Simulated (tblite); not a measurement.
C3H11NSi2.
Geometry (GFN2-xTB, Å), atoms numbered from 1 in this order:
```xyz
17
C3H11NSi2 angstrom
N      1.896   -1.016    0.504
C      1.909    0.416    0.231
Si     0.122    1.028   -0.033
C     -0.908   -0.138   -1.152
Si    -1.979   -0.721    0.327
C     -1.057    0.566    1.414
H      2.839   -1.365    0.641
H      1.375   -1.202    1.354
H      2.408    1.001    1.019
H      2.488    0.569   -0.682
H      0.148    2.456   -0.387
H     -0.336   -0.924   -1.636
H     -1.467    0.374   -1.930
H     -1.752   -2.113    0.725
H     -3.419   -0.479    0.194
H     -1.686    1.390    1.738
H     -0.586    0.172    2.311
```

All values are computed: GFN2-xTB (tblite) harmonic vibrations without scaling, gas phase. The method is semi-empirical: single wavenumbers can be off by several per cent or more. Modes of hydrogen on silicon can be 10 to 20 % off. One conformer, not necessarily the lowest.

Harmonic wavenumbers (cm⁻¹): 44.2, 63.8, 139.0, 159.0, 270.4, 304.2, 357.5, 434.7, 486.1, 535.4, 603.3, 611.8, 618.0, 641.5, 680.1, 702.7, 727.0, 733.9, 767.9, 800.5, 807.9, 912.3, 944.9, 960.3, 1073.2, 1083.9, 1088.7, 1104.9, 1243.3, 1332.0, 1453.6, 1471.5, 1490.2, 1574.9, 2185.4, 2221.1, 2238.5, 2823.6, 2969.3, 3002.9, 3015.9, 3017.4, 3028.9, 3373.1, 3411.6.

A = 3570, B = 1544, C = 1453 MHz; mass 117.043 u (most abundant isotopes); point group C1, symmetry number 1.

What is the zero-point energy?

Half the sum of the wavenumbers: 28755 cm⁻¹ = 82.21 kcal/mol.

Give the ideal-gas entropy at 298.15 K and 1 bar in the rigid-rotor, harmonic-oscillator model (classical rotation).

Translation 40.21, rotation 28.09, vibration 25.24: S = 93.5 cal/(mol K).

And Cp and H(298.15 K) − H(0)?

Cp = 36.85 cal/(mol K), of which vibrations give 28.90 (their classical limit is 45 R = 89.4); H(298.15 K) − H(0) = 6.42 kcal/mol without the zero-point energy, 4.05 from vibrations.

What must be added to the electronic energy to get the Gibbs energy at 298.15 K and 1 bar?

ZPE + [H(298.15 K) − H(0)] − T·S = 82.21 + 6.42 − 27.89 = 60.74 kcal/mol.

Which modes carry the vibrational entropy at 298.15 K?

44.2 cm⁻¹: 5.06; 63.8 cm⁻¹: 4.34; 139.0 cm⁻¹: 2.82; 159.0 cm⁻¹: 2.56; 270.4 cm⁻¹: 1.59; 304.2 cm⁻¹: 1.39 cal/(mol K); the other 39 give 7.47 together.

How do the functions run with temperature in this model?

```tsv
T (K)	S (cal/(mol K))	Cp (cal/(mol K))	H − H(0) (kcal/mol)	G − H(0) (kcal/mol)	ln q(vib)
50	57.1	12.3	0.49	-2.36	0.53
100	66.9	16.3	1.21	-5.48	1.56
373.15	102.6	43.9	9.45	-28.83	7.61
500	116.8	53.4	15.65	-42.76	10.60
750	141.0	66.0	30.69	-75.09	16.32
1000	161.2	74.2	48.28	-112.95	21.63
```

q(vib) and H(0) count from the zero-point level.

Hindered rotation and anharmonicity are outside this model. Other conformers, if any are populated, would add a mixing term that is left out. The structure is chiral; the term R ln 2 for an equal mix with its mirror image is left out.

Run time: the GFN2-xTB harmonic vibrations run behind this (17 atoms in its input) needed 2 s on one thread of Intel Xeon at 2.5 GHz. The host was shared, so the time is rough.
